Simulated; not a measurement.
`O[SiH2][BH][ZnH]` + `O[SiH3]` → `O[SiH2]BO[SiH3]` + `[ZnH2]`  (cleavage of the B–Zn bond)

Program: an electronic-structure code. Geometries: PBE0-D4/def2-TZVP. ΔE: electronic, gas phase. CBS: MP2 limit from def2 TZ/QZ plus the TZ coupled-cluster correction, frozen cores. DFT in def2-TZVPP. Scalar relativity is left out up to krypton. Each species was taken in one conformer, which may not be the lowest.

```
          level  ΔE (kJ/mol)  difference from CCSD(T)/CBS
         PBE-D4       -133.9                          1.4
      r2SCAN-D4       -139.5                         -4.2
            PBE       -132.3                          3.0
  HF/def2-TZVPP       -151.2                        -15.9
 MP2/def2-TZVPP       -141.1                         -5.8
CCSD/def2-TZVPP       -139.5                         -4.2
  HF/def2-QZVPP       -152.3                        -17.0
   HF/CBS(def2)       -152.4                        -17.1
  MP2/CBS(def2)       -136.9                         -1.6
 CCSD/CBS(def2)       -135.2                          0.1
    CCSD(T)/CBS       -135.3                            0
```

Largest T1 diagnostic among the species: 0.016.

In def2-TZVPP, CCSD(T) changes the Hartree–Fock value by +11.7 kJ/mol (the triples alone add −0.1 kJ/mol) and MP2 by +10.1 kJ/mol.

Wall-clock times of runs on species here (3 to 12 atoms): PBE-D4/def2-TZVPP single point (4 runs), 0.85 to 3.1 s each; CCSD(T)/def2-TZVPP single point (2 runs), 5.5 s to 3.8 min each. They ran on 2 to 4 threads of Arm Neoverse V1 or Arm Neoverse V2 (where recorded). Some hosts were shared, so the times are rough. The program was a development build.
